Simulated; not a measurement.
Ionisation ladder of holmium, from Ho XLV to Ho LXVI. Each ion is in the ground configuration listed by NIST, and IE = E(next ion) - E(this ion). Calculated with a radial shooting solver on a logarithmic mesh with Libxc functionals: non-relativistic Kohn-Sham, PBE, spin-polarised, spherical densities, point nucleus; open shells are filled with parallel spins first (spin-orbit coupling, left out, can overturn this in heavy ions); relativity is left out, which matters for an element this heavy.

\begin{tabular}{lrrrrrrrr}
species & configuration & E (hartree) & IE, Delta-SCF (eV) & -e(HOMO) (eV) & HOMO & IE, NIST (eV) & kind & error (eV) \\ \hline
Ho XLV & [Ar] 3d5 & -10533.5362 & 3621.2 & 3563.0 & 3d up & 3592 & theory & +29.2 \\
Ho XLVI & [Ar] 3d4 & -10400.4610 & 3738.1 & 3679.5 & 3d up & 3760 & theory & -21.9 \\
Ho XLVII & [Ar] 3d3 & -10263.0881 & 3856.0 & 3796.9 & 3d up & 3880 & theory & -24.0 \\
Ho XLVIII & [Ar] 3d2 & -10121.3822 & 3974.7 & 3915.2 & 3d up & 4009 & theory & -34.3 \\
Ho XLIX & [Ar] 3d1 & -9975.3138 & 4094.0 & 4034.3 & 3d up & 4131 & theory & -37.0 \\
Ho L & [Ar] & -9824.8608 & 4421.8 & 4370.3 & 3p & 4469 & theory & -47.2 \\
Ho LI & [Ne] 3s2 3p5 & -9662.3631 & 4524.2 & 4473.2 & 3p down & 4576 & theory & -51.8 \\
Ho LII & [Ne] 3s2 3p4 & -9496.1023 & 4625.0 & 4575.0 & 3p down & 4693 & theory & -68.0 \\
Ho LIII & [Ne] 3s2 3p3 & -9326.1351 & 4758.9 & 4706.1 & 3p up & 4802 & theory & -43.1 \\
Ho LIV & [Ne] 3s2 3p2 & -9151.2486 & 4863.8 & 4811.5 & 3p up & 5135 & theory & -271.2 \\
Ho LV & [Ne] 3s2 3p1 & -8972.5061 & 4967.1 & 4915.9 & 3p up & 5258 & theory & -290.9 \\
Ho LVI & [Ne] 3s2 & -8789.9676 & 5180.6 & 5134.9 & 3s & 5494 & theory & -313.4 \\
Ho LVII & [Ne] 3s1 & -8599.5833 & 5290.0 & 5243.9 & 3s up & 5611 & theory & -321.0 \\
Ho LVIII & [Ne] & -8405.1809 & 12402.2 & 12262.0 & 2p & 12495 & theory & -92.8 \\
Ho LIX & [He] 2s2 2p5 & -7949.4071 & 12681.1 & 12542.2 & 2p down & 12790 & theory & -108.9 \\
Ho LX & [He] 2s2 2p4 & -7483.3839 & 12955.1 & 12819.3 & 2p down & 13116 & theory & -160.9 \\
Ho LXI & [He] 2s2 2p3 & -7007.2938 & 13327.9 & 13183.3 & 2p up & 13417 & theory & -89.1 \\
Ho LXII & [He] 2s2 2p2 & -6517.5025 & 13615.3 & 13472.1 & 2p up & 14639 & theory & -1023.7 \\
Ho LXIII & [He] 2s2 2p1 & -6017.1498 & 13897.4 & 13757.6 & 2p up & 14998 & theory & -1100.6 \\
Ho LXIV & [He] 2s2 & -5506.4308 & 14288.5 & 14184.9 & 2s & 15448 & theory & -1159.5 \\
Ho LXV & [He] 2s1 & -4981.3387 & 14555.9 & 14451.9 & 2s up & 15745.8 & theory & -1189.9 \\
Ho LXVI & [He] & -4446.4196 & 59929 & 59516 & 1s & 63772.4 & theory & -3843.4 \\
\end{tabular}

Reference values: NIST Atomic Spectra Database (exp. = measured, semi-emp. = semi-empirical, theory = theoretical value adopted there). The ionisation energy per charge of the ion left behind rises most, in proportion, at Ho LXVI ([He]), from 223.94 to 908.02 eV. Relativity is left out here, which matters for elements this heavy. Open shells are spherical and high-spin; term and fine-structure splittings are not resolved.

Run times: 23 timed runs behind this took 0.03 to 0.12 s of wall time each (median 0.09 s), on one thread (processor not recorded).
